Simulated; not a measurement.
[RuCp(C6H5OH)]+ (C11H11ORu⁺). Total charge 1; singlet. Geometry PBE-D4/def2-SVP, basis def2-TZVP.

```json
{"run": "A", "HOMO (eV)": "-10.02", "LUMO (eV)": "-5.44"}
{"run": "B", "HOMO (eV)": "-9.90", "LUMO (eV)": "-5.63"}
{"run": "C", "HOMO (eV)": "-9.69", "LUMO (eV)": "-5.82"}
{"run": "D", "HOMO (eV)": "-11.07", "LUMO (eV)": "-4.73"}
{"run": "E", "HOMO (eV)": "-9.87", "LUMO (eV)": "-6.06"}
```

In the def2 sets Ru takes a core potential; there is no spin–orbit coupling.

The runs used B97M-V, LDA (SPW92), PBE, PBE0, r2SCAN. Estimate which is which.

A B97M-V (0 % exact exchange); B r2SCAN (0 % exact exchange); C PBE (0 % exact exchange); D PBE0 (25 % exact exchange); E LDA (SPW92) (0 % exact exchange). Exact exchange lowers occupied and raises empty levels; among semilocal functionals meta-GGAs tend to open the gap a little, and such runs are hard to tell apart. The gap grows from 3.81 eV (LDA (SPW92)) to 6.34 eV (PBE0).

Time and hardware: 5 timed runs behind this (inputs of 24 atoms) took 6 to 31 s of wall time each (median 17 s), on 4 threads of Intel Xeon Platinum 8488C. The hosts were shared, and the program was a development build.
